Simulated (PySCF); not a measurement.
## Molecular orbitals of At2

M06 at R = 2.885 Å; basis At cc-pVDZ-PP with ECP60; scalar-relativistic core potentials; PySCF 2.14. State: ¹Σg⁺ (singlet), closed shell. Only the outer orbitals are listed.

| orbital | occ. | ε (eV) | main shells (%) |
| --- | --- | --- | --- |
| σg | 2 | -21.66 | 98 s |
| σu | 2 | -20.07 | 99 s |
| σg | 2 | -9.67 | 96 p |
| πu | 2 | -8.03 | 99 p |
| πu | 2 | -8.03 | 99 p |
| πg | 2 | -6.62 | 100 p |
| πg | 2 | -6.62 | 100 p |
| σu | 0 | -3.63 | 97 p |
| σg | 0 | 6.58 | 54 s, 28 d, 18 p |
| σg | 0 | 7.09 | 46 s, 42 d, 12 p |

Which are the highest filled and the lowest empty level, where do they sit, and how wide is the gap?

Highest filled πg at -6.62 eV (in %: 100 p); lowest empty σu at -3.63 eV (in %: 97 p); the gap at M06 is 2.99 eV.

```
bond order (Mayer) : 1.05
⟨S²⟩               : 0.000
```

Spin–orbit coupling is left out, which matters for elements this heavy, above all for dissociation energies.
